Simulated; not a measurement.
Values are calculated unless marked as measured or tabulated.
Np V, 89 electrons, occupied as [Rn] 5f3. Level of theory: scalar-relativistic Kohn-Sham, PBEsol, spin-polarised, spherical densities, finite nucleus; open shells are filled with parallel spins first (spin-orbit coupling, left out, can overturn this in heavy ions); Fermi nuclear charge, rms radius 5.7436 fm (a radial shooting solver on a logarithmic mesh with Libxc functionals).

Unscreened Slater integrals over Kohn-Sham orbitals (hartree). They are taken over the spin-up orbitals.

integral,value
"F0(5f,5f)",0.71583
"F2(5f,5f)",0.35947
"F4(5f,5f)",0.23503
"F6(5f,5f)",0.17254
"F0(5f,6p)",0.59263
"F2(5f,6p)",0.27327
"G2(5f,6p)",0.18551
"G4(5f,6p)",0.13764
"F0(5f,6s)",0.66724
"G3(5f,6s)",0.21912
"F0(5f,5d)",0.83554
"F2(5f,5d)",0.39578
"F4(5f,5d)",0.25419
"G1(5f,5d)",0.46691
"G3(5f,5d)",0.28843
"G5(5f,5d)",0.20578
"F0(6p,6p)",0.53312
"F2(6p,6p)",0.29377
"F0(6p,6s)",0.57631
"G1(6p,6s)",0.36359
"F0(6p,5d)",0.64552
"F2(6p,5d)",0.22169
"G1(6p,5d)",0.066239
"G3(6p,5d)",0.063631
"F0(6s,6s)",0.63850
"F0(6s,5d)",0.74857
"G2(6s,5d)",0.13152
"F0(5d,5d)",1.0458
"F2(5d,5d)",0.55476
"F4(5d,5d)",0.37813

Derived for the open shells (J is the average intra-shell exchange parameter used in DFT+U). 5f: F4/F2 = 0.654, F6/F2 = 0.480, J = (286 F2 + 195 F4 + 250 F6)/6435 = 0.02980 hartree.

Timing: the calculation behind this took 0.31 s (wall time) on one thread (processor not recorded).
